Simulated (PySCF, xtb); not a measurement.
C₃H₃F₃, SMILES F[C@H]1[C@H](F)[C@H]1F.

xtb with GFN2-xTB at its own geometry gives an orbital gap of 9.37 eV and a dipole moment of 1.61 D.

Geometry: PBE0-D3(BJ)/def2-SVP. The structure was generated by enumeration; whether it is a known compound was not checked.

Problem. What does PySCF with M06-2X/def2-TZVP give? (Estimate from the structure and the level; the computed values follow.)

Solution. gap 11.32 eV (levels -10.01 and 1.31 eV), dipole 1.26 D.
